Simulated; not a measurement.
Values are calculated unless marked as measured or tabulated.
Species: a nucleus of charge 97.8 with 97 electrons. Configuration: [Rn] 5f9 7s2.

Code: a radial shooting solver on a logarithmic mesh with Libxc functionals. Model: scalar-relativistic Kohn-Sham, BLYP, spin-unpolarised, spherical densities, finite nucleus; Fermi nuclear charge, rms radius 5.82 fm (estimated from 0.836 A^(1/3) + 0.57 fm).

Energy parts (hartree):
total: -32739.9389
kinetic: 39536.6016
electron-nucleus: -83794.2492
Hartree: 12046.4360
exchange-correlation: -528.7273

Orbitals (lengths in bohr, moments of r in powers of bohr; <r^-3> diverges for s and p1/2):
orbital  occ.  eigenvalue (hartree)  <r^-3>
1s          2             -4954.444       -
2s          2             -949.1147       -
2p          6             -770.7955   61900
3s          2             -244.5410       -
3p          6             -195.7311   15380
3d         10             -157.2218    1610
4s          2             -64.72403       -
4p          6             -48.81621    4178
4d         10             -34.15843   403.5
4f         14             -19.12707   92.47
5s          2             -15.00631       -
5p          6              -9.93811    1060
5d         10              -4.97767   85.49
5f          9              -0.48590   9.923
6s          2              -2.37912       -
6p          6              -1.18811   163.5
7s          2              -0.33870       -

The highest occupied level is 7s at -9.217 eV. The density falls to 0.001 e/bohr^3 at r = 4.80 bohr. The electron density at the nucleus is 1.133e+07 e/bohr^3 (large components only). Summed over all electrons, <r^2> = 78.57 bohr^2, which gives a Langevin (diamagnetic) susceptibility term of -62.2 x 10^-6 cm^3/mol.

The run behind this took 0.19 s of wall time on one thread (processor not recorded).
